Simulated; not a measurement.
A set of 12 reactions (ligand exchange), with CCSD(T)/CBS values in kJ/mol:

```csv
reaction,ΔE
`C#[C][AlH][F]` + `CNC` → `C[N](C)[AlH][F]` + `C#C`,-31.9
`FBN[SiH3]` + `[OH][AlH][SH]` → `[OH][AlH][S]BF` + `N[SiH3]`,41.0
`B[SiH2]B[SiH2]C` + `S[SiH2]Cl` → `C[SiH2]S[SiH2]Cl` + `B[SiH2]B`,-75.2
`C[S][SnH2][CH3]` + `[OH][AlH2]` → `[CH3][SnH2][O][AlH2]` + CH₃SH,23.7
`CBCOC` + `N[SiH](O)F` → `CBO[SiH](N)F` + `COC`,-131.1
`[CH3][Al]([Cl])[BH]S` + HBr → `[CH3][Al]([Cl])[Br]` + `BS`,-185.8
`[SH][In]([Cl])[Cl]` + H₂S → `[SH][In]([SH])[Cl]` + HCl,20.1
`N[Si](O)(O)C=O` + H–F → `N[Si](O)(O)F` + `C=O`,-172.3
`[F][Ti]([F])([F])[I]` + HCl → `[F][Ti]([F])([F])[Cl]` + HI,-7.6
`[AlH2][N]([SiH3])[SiH3]` + `NCF` → `FC[NH][AlH2]` + `[SiH3]N[SiH3]`,15.7
`C=CBBr` + H₂Se → `C=CB[SeH]` + HBr,3.0
`[CH3][AlH][Br]` + CH₃SH → `[CH3][AlH][S]C` + HBr,58.6
```

Isolated molecules relaxed with PBE0-D4/def2-TZVP; ΔE leaves out vibrations. CCSD(T)/CBS is the MP2 limit (def2-TZVPP, def2-QZVPP) plus CCSD(T) − MP2 in def2-TZVPP, frozen cores. This one scheme is used for every species. DFT in def2-TZVPP. B3LYP here is the variant with VWN-RPA as its local correlation; programs differ in this. Elements past krypton have def2 core potentials. For Br, I, In, Se, Sn, Ti outer-core shells are correlated without core-valence functions, which leaves a few kJ/mol of doubt a bond. Scalar relativity is left out up to krypton. Each species was taken in one conformer, which may not be the lowest. Close contacts that the SMILES don't draw, and that count in the energies: F···Al 2.04 Å in `[OH][AlH][S]BF`.

(1) Give the mean, mean absolute and largest difference (level minus CCSD(T)/CBS, kJ/mol) for: PBE-D4, r2SCAN-D4, PBE0-D4, ωB97X-V, ωB97M-V, PBE, PBE0, B3LYP, HF/def2-TZVPP, CCSD/def2-TZVPP, HF/def2-QZVPP, MP2/def2-QZVPP, MP2/CBS(def2), CCSD/CBS(def2). (Estimate.)

The largest T1 diagnostic in the set is 0.024, for `[F][Ti]([F])([F])[Cl]` (customary mark 0.02).

CCSD(T)/CBS is a level of theory with its own doubt, and the functionals carry their triple-zeta basis error, so these figures describe this set and don't rank the functionals.

Answers

(1) The calculation gave: 
```csv
level,mean,mean absolute,largest
PBE-D4,3.5,6.2,15.2
r2SCAN-D4,-0.3,1.7,4.0
PBE0-D4,2.5,3.5,7.7
ωB97X-V,0.0,2.6,-7.8
ωB97M-V,-0.3,1.9,-6.9
PBE,3.3,5.6,13.5
PBE0,2.3,3.2,6.9
B3LYP,0.2,5.6,13.5
HF/def2-TZVPP,-1.9,16.2,-30.6
CCSD/def2-TZVPP,-0.5,3.4,7.8
HF/def2-QZVPP,-2.4,16.6,-32.6
MP2/def2-QZVPP,-1.6,3.7,-10.6
MP2/CBS(def2),-1.3,4.0,-12.0
CCSD/CBS(def2),-0.3,2.5,5.0
```

Wall-clock times of runs on species here (2 to 15 atoms): PBE-D4/def2-TZVPP single point (44 runs), 0.2 to 4.4 s each on 2 to 4 threads, plus one NVIDIA H100 GPU for one of the runs; B97M-V/def2-TZVPP single point (39 runs), 0.45 to 17 s each on 2 to 4 threads; MP2/def2-QZVPP single point (28 runs), 3.9 to 37 s each on 2 to 4 threads, plus one NVIDIA H100 GPU for one of the runs; PBE0-D4/def2-TZVP vibrational analysis (39 runs), 1.2 s to 4.2 min each on 2 to 4 threads. They ran on various AMD EPYC, Arm Neoverse and Intel Xeon processors (where recorded). Some hosts and some GPUs were shared, and the program was a development build.
